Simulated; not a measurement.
Values are calculated unless marked as measured or tabulated.
Br, 35 electrons, occupied as [Ar] 3d10 4s1 4p6 (not the ground configuration).

Code: a radial shooting solver on a logarithmic mesh with Libxc functionals. Model: scalar-relativistic Kohn-Sham, BLYP, spin-polarised, spherical densities, finite nucleus; open shells are filled with parallel spins first; Fermi nuclear charge, rms radius 4.1629 fm.

Energy parts (Ry):
total: -5212.76407
kinetic: 5325.69063
electron-nucleus: -12565.34411
Hartree: 2211.83918
exchange-correlation: -184.94977

Orbitals (lengths in bohr, moments of r in powers of bohr; <r^-3> diverges for s and p1/2):
orbital  occ.  eigenvalue (Ry)       <r^4>   <1/r>     <r^2>  <r^-3>
1s up       1        -979.1940  0.00001560   35.66  0.002461       -
1s down     1        -979.1857  0.00001560   35.66  0.002461       -
2s up       1        -127.5152    0.003102   7.896   0.04237       -
2s down     1        -127.5096    0.003102   7.896   0.04237       -
2p up       3        -112.5024    0.002249   7.730   0.03350    1357
2p down     3        -112.4963    0.002249   7.730   0.03350    1357
3s up       1        -17.59173      0.1950   2.593    0.3501       -
3s down     1        -17.58078      0.1946   2.593    0.3499       -
3p up       3        -12.85385      0.2364   2.441    0.3732   197.1
3p down     3        -12.84192      0.2354   2.441    0.3727   197.2
3d up       5         -5.01477      0.4098   2.152    0.4331   23.28
3d down     5         -4.99944      0.4039   2.155    0.4307   23.34
4s up       1         -1.56512       15.84  0.8070     3.123       -
4s down     0         -1.49416       16.61  0.8019     3.182       -
4p up       3         -0.63684       44.93  0.6468     4.958   15.46
4p down     3         -0.58179       50.76  0.6331     5.223   14.74

The highest occupied level is 4p down at -7.916 eV. The configuration is held as typed, so some empty levels lie below it. The electron density at the nucleus is 4.497e+04 e/bohr^3 (large components only). Summed over all electrons, <r^2> = 41.22 bohr^2, which gives a Langevin (diamagnetic) susceptibility term of -32.6 x 10^-6 cm^3/mol. The density falls to 0.001 e/bohr^3 at r = 4.20 bohr. The spin density at the nucleus is 37.68 e/bohr^3 (1s 0.19, 2s 0.09, 3s -0.02, 4s 37.42).

Cost: the run behind this took 0.4 s of wall time on one thread (processor not recorded).
